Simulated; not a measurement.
Values are calculated unless marked as measured or tabulated.
He+, 1 electrons, occupied as 1s1. Level of theory: non-relativistic Kohn-Sham, r2SCAN, spin-polarised, spherical densities, point nucleus; open shells are filled with parallel spins first; meta-GGA in the generalised Kohn-Sham scheme (a radial shooting solver on a logarithmic mesh with Libxc functionals).

Normalised radial functions P(r) = r R(r), r in bohr:

```
   r/bohr * 1s up (the largest magnitude, 1.04, reaches the edge; | marks zero)
  0.05355 |              *
  0.05755 |              *
  0.06234 |                *
    0.067 |                 *
  0.07258 |                  *
  0.07799 |                   *
  0.08449 |                     *
   0.0908 |                      *
  0.09836 |                       *
   0.1057 |                         *
   0.1145 |                          *
   0.1231 |                            *
   0.1322 |                              *
   0.1433 |                               *
    0.154 |                                 *
   0.1668 |                                   *
   0.1792 |                                     *
   0.1942 |                                       *
   0.2086 |                                        *
    0.226 |                                          *
   0.2429 |                                            *
   0.2631 |                                              *
   0.2828 |                                               *
   0.3063 |                                                 *
   0.3292 |                                                  *
   0.3566 |                                                   *
   0.3832 |                                                    *
   0.4151 |                                                     *
   0.4461 |                                                      *
   0.4833 |                                                      *
   0.5194 |                                                      *
   0.5626 |                                                      *
   0.6046 |                                                     *
   0.6498 |                                                    *
   0.7039 |                                                  *
   0.7564 |                                                 *
   0.8195 |                                               *
   0.8806 |                                            *
    0.954 |                                         *
    1.025 |                                      *
    1.111 |                                   *
    1.193 |                                *
    1.293 |                            *
    1.389 |                         *
    1.505 |                     *
    1.617 |                  *
    1.752 |               *
    1.883 |            *
     2.04 |          *
    2.192 |        *
    2.375 |     *
    2.552 |    *
    2.765 |   *
    2.971 |  *
```

1s up: eigenvalue -43.213 eV, 0 radial nodes, <r> = 0.754 bohr, 90 % of the charge inside 1.34 bohr.

The run behind this took 0.02 s on one thread of Arm Neoverse V2. The host was shared, so the time is rough.
